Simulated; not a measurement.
Reactions of `C[SiH2][O][GeH2][CH3]`.

Calculated with an electronic-structure code (gas phase, PBE0-D4/def2-TZVP geometries, no zero-point term in ΔE). CCSD(T)/CBS is the MP2 limit (def2-TZVPP, def2-QZVPP) plus CCSD(T) − MP2 in def2-TZVPP, frozen cores. This one scheme is used for every species. DFT in def2-TZVPP. Elements past krypton have def2 core potentials. For Br, Ge, Hf, Te, W outer-core shells are correlated without core-valence functions, which leaves a few kJ/mol of doubt a bond. Scalar relativity is left out up to krypton. One conformer a species, not always the lowest.

```tsv
reaction	CCSD(T)/CBS(def2) (eV)
`C[SiH2][O][GeH2][CH3]` + H₂ → `[CH3][GeH3]` + `C[SiH2]O`	0.29
`C[SiH2][O][GeH2][CH3]` + H₂Te → `[CH3][GeH2][TeH]` + `C[SiH2]O`	-0.27
`C[SiH2][O][GeH2][CH3]` + `C[O][W](=[NH])(=[NH])[OH]` → `C[O][W](=[NH])(=[NH])[O]C` + `C[SiH2][O][GeH3]`	?
`C[SiH2][O][GeH2][CH3]` + `C[N](C)[Hf]([F])([F])[F]` → `CC[N](C)[Hf]([F])([F])[F]` + `C[SiH2][O][GeH3]`	0.34
`C[SiH2][O][GeH2][CH3]` + CH₃NH₂ → `C[NH][GeH2][CH3]` + `C[SiH2]O`	?
`C[SiH2][O][GeH2][CH3]` + HBr → `[CH3][GeH2][Br]` + `C[SiH2]O`	-0.44
`C[SiH2][O][GeH2][CH3]` + CH₃OH → `C[O][GeH2][CH3]` + `C[SiH2]O`	?
`C[SiH2][O][GeH2][CH3]` → `CO[SiH](C)[GeH3]`	1.22
`C[SiH2][O][GeH2][CH3]` + `O=C[Te][SiH3]` → `C[SiH2][Te][SiH3]` + `[CH3][GeH2][O]C=O`	-0.14
```

Problem. Fill in the missing values. (Best estimate.)

Solution. The program gave: `C[SiH2][O][GeH2][CH3]` + `C[O][W](=[NH])(=[NH])[OH]` → `C[O][W](=[NH])(=[NH])[O]C` + `C[SiH2][O][GeH3]`: +0.93 eV; `C[SiH2][O][GeH2][CH3]` + CH₃NH₂ → `C[NH][GeH2][CH3]` + `C[SiH2]O`: +0.46 eV; `C[SiH2][O][GeH2][CH3]` + CH₃OH → `C[O][GeH2][CH3]` + `C[SiH2]O`: +0.16 eV.

Largest T1 diagnostic: 0.020, for `C[O][W](=[NH])(=[NH])[OH]`.

Wall times of runs on species here (2 to 16 atoms): PBE0-D4/def2-TZVPP single point (21 runs), 0.05 to 6 s each on 2 to 8 threads, plus one NVIDIA H100 GPU for 4 of the runs; PBE0-D4/def2-TZVP vibrational analysis (19 runs), 0.15 s to 3.5 min each on 2 to 8 threads, plus one NVIDIA H100 GPU for 3 of the runs. They ran on various AMD EPYC, Arm Neoverse and Intel Xeon processors (where recorded). Some hosts and some GPUs were shared, so the times are rough. The program was a development build.
